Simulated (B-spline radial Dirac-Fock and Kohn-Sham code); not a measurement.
## Es⁴⁺: non-radiative channels of the 4p3/2 vacancy

System: the Es⁴⁺ ion, configuration [Rn] 5f9, inside a Watson sphere of charge -4 and radius 1.6 Å (a model of the Madelung potential; inside it an electron's potential energy is raised by 36.0 eV).

Method: independent-particle rates on relativistic LDA orbitals of the hole state (multipoles up to L = 3, Coulomb Auger matrix elements, transition energies from Dirac-Fock). Computed with an atomic code on a B-spline grid. Kinetic energies are configuration averages from the vacuum level; the two-hole energies are estimated from single-hole states.

```
transition  kinetic energy (eV)  width (meV)  share (%)
   N3-N5O3                55.72         1460       15.7
   N3-N4O4                116.5          210        2.3
   N3-N4O5                129.9          309        3.3
   N3-N5O4                179.0         1310       14.0
   N3-N5O5                193.5         1560       16.7
   N3-N4P3                259.0         73.0        0.8
   N3-N5P1                275.5          257        2.8
   N3-N6O1                287.3          111        1.2
   N3-N7O1                304.2          262        2.8
   N3-N5P2                304.2          241        2.6
   N3-N5P3                322.2          216        2.3
   N3-N5O6                328.5          140        1.5
   N3-N5O7                330.7          176        1.9
   N3-N7O2                386.4          192        2.1
   N3-N6O3                461.3          549        5.9
   N3-N7O3                478.3          665        7.1
   N3-N6O5                598.9         81.0        0.9
   N3-N7O5                615.9          113        1.2
   N3-O2O3                671.8         61.6        0.7
   N3-N7P3                744.9         73.6        0.8
   N3-O3O3                761.6         76.8        0.8
   N3-O3O4                884.4         96.1        1.0
   N3-O3O5                899.6          127        1.4
   N3-O3O7               1034.3         64.9        0.7
```

Coster-Kronig rates are the weakest part of this model and often come out 1.5 to 2.5 times too large. The listed channels hold 90 % of the non-radiative rate. Summed by principal shells, of 9.33 eV in all: NNO 79.9 %, NNP 11.7 %, NOO 6.6 %, NOP 1.1 %, NNN 0.7 %.
